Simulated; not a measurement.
Consider the redistribution: `[ZnH][C]1=C[SiH2]1` + `CS[SiH3]` → `C[S][ZnH]` + `[SiH3]C1=C[SiH2]1`.

Isolated molecules relaxed with PBE0-D4/def2-TZVP; ΔE leaves out vibrations. CCSD(T)/CBS adds triple-zeta CCSD(T) − MP2 to the extrapolated MP2 energy (def2 sets, frozen cores). DFT in def2-TZVPP. B3LYP here is the variant with VWN-RPA as its local correlation; programs differ in this. Scalar relativity is left out up to krypton.

```
             level  ΔE (kJ/mol)
           PBE0-D4        -31.9
          B3LYP-D4        -34.7
            B2PLYP        -32.3
            r2SCAN        -31.9
   CCSD/def2-TZVPP        -30.7
CCSD(T)/def2-TZVPP        -28.1
     MP2/CBS(def2)        -30.9
    CCSD/CBS(def2)        -36.4
```

Problem. What does CCSD(T)/CBS give? (Best estimate.)

Solution. The calculation gave: -33.8 kJ/mol. The listed levels differ from it by 1.9, -0.9, 1.5, 1.9, 3.1, 5.7, 2.9, -2.6 kJ/mol.

Largest T1 diagnostic among the species: 0.015.

In def2-TZVPP, CCSD(T) changes the Hartree–Fock value by +17.1 kJ/mol (the triples alone add +2.7 kJ/mol) and MP2 changes it by +20.0 kJ/mol.

CCSD(T)/CBS has its own doubt, a few kJ/mol, so smaller differences from it don't rank the levels.

Wall-clock times of runs on species here (7 to 10 atoms): PBE0-D4/def2-TZVPP single point (4 runs), 1.2 to 3.3 s each; CCSD(T)/def2-TZVPP single point (2 runs), 16 to 73 s each. They ran on 2 to 4 threads of Arm Neoverse V1 or Arm Neoverse V2. The hosts were shared, so the times are rough. The program was a development build.
